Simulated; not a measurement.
Values are calculated unless marked as measured or tabulated.
Species: Ho3+. Configuration: [Xe] 4f9.75 6s0.25 (fractional occupations, a model configuration). Code: a radial shooting solver on a logarithmic mesh with Libxc functionals. Model: scalar-relativistic Kohn-Sham, exchange-only B88, spin-polarised, spherical densities, point nucleus; open shells are filled with parallel spins first (spin-orbit coupling, left out, can overturn this in heavy ions).

Radial electron density D(r) = 4 pi r^2 rho(r):

```
   r/bohr * D(r) (the largest magnitude, 120, reaches the edge; | marks zero)
 0.001009 | *
 0.001174 |  *
 0.001367 |   *
 0.001591 |    *
 0.001838 |     *
 0.002139 |      *
 0.002491 |        *
   0.0029 |          *
 0.003349 |             *
 0.003898 |                *
 0.004538 |                   *
 0.005241 |                      *
 0.006102 |                          *
 0.007103 |                              *
 0.008269 |                                 *
  0.00955 |                                    *
  0.01112 |                                       *
  0.01294 |                                        *
  0.01507 |                                        *
   0.0174 |                                       *
  0.02026 |                                      *
  0.02358 |                                    *
  0.02746 |                                    *
  0.03171 |                                     *
  0.03691 |                                        *
  0.04297 |                                            *
  0.04963 |                                                  *
  0.05777 |                                                     *
  0.06726 |                                                      *
   0.0783 |                                                   *
  0.09043 |                                              *
   0.1053 |                                          *
   0.1226 |                                         *
   0.1427 |                                            *
   0.1648 |                                                *
   0.1918 |                                                *
   0.2233 |                                         *
   0.2579 |                                *
   0.3002 |                       *
   0.3495 |                     *
   0.4069 |                       *
   0.4699 |                         *
   0.5471 |                        *
   0.6369 |                   *
   0.7414 |             *
   0.8562 |         *
   0.9968 |      *
     1.16 |     *
    1.351 |    *
     1.56 |  *
    1.816 | *
    2.114 |*
    2.442 *
    2.843 *
    3.309 *
    3.853 *
     4.45 *
     5.18 *
     6.03 *
     7.02 *
```

D(r) has 4 maxima, at r = 0.0142, 0.0641, 0.178, 0.485 bohr, and minima at 0.0272, 0.117, 0.344 bohr, inside which lie 1.92, 11.15, 29.44 electrons.

Time and hardware: the run behind this needed 0.43 s of wall time on one thread (processor not recorded).
